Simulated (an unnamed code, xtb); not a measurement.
One start, two levels: WOF4, start shape: pentagonal planar.

```xyz
6

W      0.0202     0.0015    -0.0105
F     -0.0946     1.6016    -1.4792
F     -1.9795     0.8523     0.0774
F     -1.1009    -1.0728     1.5126
F      1.3272    -1.5134     0.8429
O      1.8275     0.1308    -0.9433
```
Charge 0, spin multiplicity 1.

With GFN2-xTB (xtb) the first stationary point (saddle of order 2, 127i, 108i cm⁻¹; C2v, distorted pentagonal planar, probably held by the symmetry of the start) lies 112.5 kJ/mol below the start; after following the imaginary mode down by a further 305.6 kJ/mol, the intended bonds are there, in a shape that is distorted square pyramidal, O at the apex; point group C4v.

Q: What does PBE0/def2-TZVP with def2 ECPs, restricted (unnamed code) give from the same start?

A: The same connectivity: the first stationary point (saddle of order 2, 377i, 288i cm⁻¹; C2v, pentagonal planar, probably held by the symmetry of the start) lies 451.3 kJ/mol below the start; after following the imaginary mode down by a further 698.3 kJ/mol, the intended bonds are there, in a shape that is square pyramidal, O at the apex; point group C4v.
Bonds (Å): W1–F2 1.848, W1–F3 1.848, W1–F4 1.848, W1–F5 1.848, W1–O6 1.671; angles (°): F2–W1–F3 86.1, F2–W1–F4 149.8, F2–W1–F5 86.1, F2–W1–O6 105.1, F3–W1–F4 86.1, F3–W1–F5 149.8, F3–W1–O6 105.1, F4–W1–F5 86.1, F4–W1–O6 105.1, F5–W1–O6 105.1. Spin–orbit coupling is left out, which matters for heavy atoms. Bonds are judged by distance (1.2 times the sum of covalent radii, 1.32 for bridging hydrogen, 1.5 where pieces are held stiffly; atoms across a flat four-ring of two O, N, S or halogen bridges, and doubly bridged s-block atoms, are not joined).
